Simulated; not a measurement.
Spin states of IrH5, started square pyramidal. Each multiplicity (1, 3, 5) was relaxed separately from this start (or a copy with other small noise):

```xyz
6

Ir     0.0055    -0.0439    -0.0591
H      0.0118    -0.0180     1.6715
H      1.7097     0.0236    -0.4200
H     -0.0293     1.7010    -0.3419
H     -1.6871    -0.0005    -0.4005
H     -0.0106    -1.6623    -0.4500
```

Charge 0. Energies are electronic, without zero-point terms. Only these multiplicities were tried. The multiplicity alone is fixed; the spatial state is the one that the search reached.

Which multiplicity is lowest with CAM-B3LYP/def2-TZVP with def2 ECPs (unrestricted), and by how much?

Singlet < triplet < quintet. The singlet lies lowest; the triplet follows 43.8 kcal/mol above it.

```csv
state,ΔE (kcal/mol),<S²>,point group,bonding,Hessian
singlet,0.0,0.00,C1,"formed H–H, centre five-coordinate with largest angles of 171° and 162°, with a short H···H contact of 0.84 Å (bonds: 1 H–H, 5 H–Ir); an H2 unit (H–H 0.84 Å) sits side-on at Ir",minimum
triplet,43.8,2.00,Cs,"same bonds as the start (5 H–Ir, no H–H), five-coordinate with largest angles of 129° and 129°",minimum
quintet,96.9,6.00,C2v,"same bonds as the start (5 H–Ir, no H–H), five-coordinate with largest angles of 130° and 121°",minimum
```

- singlet: distances Ir1–H2 1.597 Å, Ir1–H3 1.807 Å, Ir1–H4 1.534 Å, Ir1–H5 1.536 Å, Ir1–H6 1.775 Å; angles at Ir1 27, 78, 84, 87, 87, 91, 97, 101, 162, 171°.
- triplet: distances Ir1–H2 1.580 Å, Ir1–H3 1.641 Å, Ir1–H4 1.568 Å, Ir1–H5 1.569 Å, Ir1–H6 1.641 Å; angles at Ir1 68, 68, 72, 72, 75, 112, 124, 124, 129, 129°.
- quintet: distances Ir1–H2 1.684 Å, Ir1–H3 1.684 Å, Ir1–H4 1.644 Å, Ir1–H5 1.608 Å, Ir1–H6 1.644 Å; angles at Ir1 65, 65, 103, 103, 103, 103, 117, 121, 121, 130°.

Spin–orbit coupling is left out, which matters for heavy atoms.
